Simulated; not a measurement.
Values are calculated unless marked as measured or tabulated.
Species: Rg I. Configuration: [Rn] 5f14 6d10 7d1 (a chosen configuration; the ground configuration is not known). Code: a radial shooting solver on a logarithmic mesh with Libxc functionals. Model: Dirac Kohn-Sham, PBEsol, spin-unpolarised, spherical densities, finite nucleus; open shells fill j = l - 1/2 first; Fermi nuclear charge, rms radius 6.05 fm (estimated from 0.836 A^(1/3) + 0.57 fm).

Spin-orbit splittings of the eigenvalues, e(l+1/2) - e(l-1/2), with zeta = 2 splitting/(2l+1) and mean radii in bohr:

shell,occ.,splitting (eV),zeta (eV),<r> j=l-1/2,<r> j=l+1/2
2p,6,10290,6862,0.03187,0.04508
3p,6,2482,1655,0.1004,0.1239
3d,10,429.4,171.8,0.1056,0.1121
4p,6,704.2,469.5,0.2285,0.2716
4d,10,114.9,45.97,0.2631,0.2746
4f,14,33.67,9.619,0.2540,0.2594
5p,6,200.1,133.4,0.4698,0.5552
5d,10,28.49,11.39,0.5888,0.6147
5f,14,5.827,1.665,0.7235,0.7414
6p,6,39.97,26.64,1.023,1.266
6d,10,2.851,1.140,1.718,1.863
7d,1,0.02311,0.009243,10.51,10.76

Run time: the run behind this took 0.31 s (wall time) on one thread of Arm Neoverse N1. The host was shared with other jobs, which can slow a run.
